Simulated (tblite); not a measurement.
C7H7 (doublet state).
InChI=1S/C7H7/c1-4-6-7(3)5-2/h1,6H,2H2,3H3/b7-6-

Calculated harmonic vibrations of the isolated species, GFN2-xTB (tblite), most abundant isotopes, no scaling. The method is semi-empirical: single wavenumbers can be off by several per cent or more. Open shells enter through the occupations alone, without spin polarisation, and single modes of such species can be off by tens of per cent.

Harmonic wavenumbers (cm⁻¹): 86.7, 89.1, 110.6, 179.4, 199.8, 305.5, 346.0, 430.9, 436.8, 491.3, 546.4, 579.6, 655.2, 676.9, 819.8, 857.6, 939.8, 987.3, 1031.3, 1106.9, 1177.3, 1291.0, 1377.0, 1396.4, 1413.7, 1484.1, 1485.1, 1984.1, 2167.2, 3007.4, 3014.6, 3017.6, 3025.4, 3048.6, 3063.4, 3395.1.

A = 3708, B = 2087, C = 1359 MHz; mass 91.055 u (most abundant isotopes); point group Cs, symmetry number 1; spin multiplicity 2.

Task: Zero-point energy?

Result: Half the sum of the wavenumbers: 23112 cm⁻¹ = 276.48 kJ/mol.

Task: What is S at 298.15 K and 1 bar for an ideal gas of classical rigid rotors and harmonic oscillators?

Result: Translation 165.12, rotation 116.38, vibration 94.95, spin (R ln 2) 5.76: S = 382.2 J/(mol K).

Task: And Cp and H(298.15 K) − H(0)?

Result: Cp = 135.34 J/(mol K), of which vibrations give 102.08 (their classical limit is 36 R = 299.3); H(298.15 K) − H(0) = 25.44 kJ/mol without the zero-point energy, 15.52 from vibrations.

Task: Which modes carry the vibrational entropy at 298.15 K?

Result: 86.7 cm⁻¹: 15.62; 89.1 cm⁻¹: 15.40; 110.6 cm⁻¹: 13.63; 179.4 cm⁻¹: 9.77; 199.8 cm⁻¹: 8.93; 305.5 cm⁻¹: 5.80 J/(mol K); the other 30 give 25.80 together.

Task: How do the functions run with temperature in this model?

Result: 
```
T (K)  S (J/(mol K))  Cp (J/(mol K))  H − H(0) (kJ/mol)  G − H(0) (kJ/mol)  ln q(vib)
  150          307.1            87.3               8.84             -37.23       2.05
  250          359.7           120.7              19.27             -70.66       4.15
  400          426.0           162.8              40.66            -129.72       7.28
  600          500.2           203.6              77.57            -222.56      11.27
  900          591.0           243.7             145.14            -386.76      16.72
```

q(vib) and H(0) count from the zero-point level.

Task: Blend soft modes into free rotors: weight 1/[1 + (100 cm⁻¹/ν̃)⁴] for the oscillator and the rest for a rotor with moment μB/(μ + B), μ = h/(8π²ν), B = 10⁻⁴⁴ kg m². What vibrational entropy results?

Result: 90.36 J/(mol K) in place of 94.95, which changes −T·S at 298.15 K by +1.37 kJ/mol.

Hindered rotation and anharmonicity are outside this model.

Hardware: one thread, AMD EPYC 9R45 (x86_64), shared host with 96 logical CPUs at a one-minute load of 66. Cost: 0.22 s. This covers the Hessian and the dipole derivatives.
